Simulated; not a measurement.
C₂H₈BrNO₂Si (`CN(C)[Si](O)(O)Br`). The species carries charge 0 and has multiplicity 1. All single points use the PBE0-D4/def2-TZVP geometry. It is one conformer, not always the lowest.

```xyz
15

C    -1.569    0.742   -0.141
N    -0.360    0.099    0.321
C    -0.019    0.420    1.689
Si    0.749   -0.594   -0.738
O     1.674   -1.626    0.117
O    -0.087   -1.252   -1.971
Br    2.197    0.850   -1.700
H    -2.416    0.451    0.490
H    -1.485    1.836   -0.108
H    -1.793    0.442   -1.165
H     0.881   -0.114    1.994
H    -0.832    0.122    2.361
H     0.150    1.496    1.823
H     2.599   -1.680   -0.131
H     0.311   -1.190   -2.841
```

What is the dipole moment at B3LYP/def2-TZVPP? (Estimate.)

The calculation gave: 0.09 D, with components (0.00, 0.09, 0.01) D in this frame, pointing from negative to positive charge.

And with PBE, r2SCAN, ωB97M-V? (An estimate is asked.)

The program gave: PBE 0.10 D, r2SCAN 0.08 D, ωB97M-V 0.08 D.

Give the Mulliken charges with B3LYP, r2SCAN, PBE in def2-TZVPP. (Estimate.)

The program gave:
| atom | B3LYP | r2SCAN | PBE |
| --- | --- | --- | --- |
| C1 | -0.18 | -0.07 | -0.19 |
| N2 | -0.19 | -0.20 | -0.11 |
| C3 | -0.18 | -0.07 | -0.19 |
| Si4 | 0.68 | 0.69 | 0.53 |
| O5 | -0.38 | -0.40 | -0.33 |
| O6 | -0.38 | -0.40 | -0.33 |
| Br7 | -0.31 | -0.30 | -0.29 |
| H8 | 0.09 | 0.05 | 0.08 |
| H9 | 0.09 | 0.05 | 0.09 |
| H10 | 0.10 | 0.06 | 0.09 |
| H11 | 0.10 | 0.06 | 0.09 |
| H12 | 0.09 | 0.05 | 0.08 |
| H13 | 0.09 | 0.05 | 0.09 |
| H14 | 0.19 | 0.21 | 0.19 |
| H15 | 0.19 | 0.21 | 0.19 |

B3LYP here is the variant with VWN-RPA as its local correlation; programs differ in this.

Wall-clock times of runs on this molecule (15 atoms): PBE0-D4/def2-TZVPP single point, 3.5 s; wB97M-V/def2-TZVPP single point, 3.8 s; B97M-V/def2-TZVPP single point, 4.6 s; PBE0-D4/def2-TZVP relaxation, 14 s; PBE0-D4/def2-TZVP vibrational analysis, 2.9 min. They ran on one NVIDIA H100 GPU, with 3 threads (processor not recorded). Some GPUs were shared, so the times are rough. The program was a development build.
